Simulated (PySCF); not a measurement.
## Correlation energy of At⁺ (astatine, charge +1)

[Xe] 4f14 5d10 6s2 6p4, high-spin 3P determinant. All numbers are calculated (PySCF 2.14, a scalar-relativistic core potential, in aug-cc-pVTZ-PP with one added diffuse shell each of d, f type with ECP60MDF (6s5p5d3f, 67 functions)). Frozen: 5s2 5p6 5d10; 6 electrons correlated.

| level | correlation energy (mhartree) |
| --- | --- |
| CCSD | -89.46 |
| (T) | -2.20 |
| CCSD(T) | -91.66 |

Diagnostics: T1 = 0.0062, D1 = 0.0167, largest double amplitude 0.024.

Problem. Is a single reference adequate?

Solution. Yes, within this model without spin-orbit coupling: T1 lies below 0.03 and no double amplitude reaches 0.07.

Spin-orbit coupling is strong in this species, so the high-spin LS determinant is a model state.
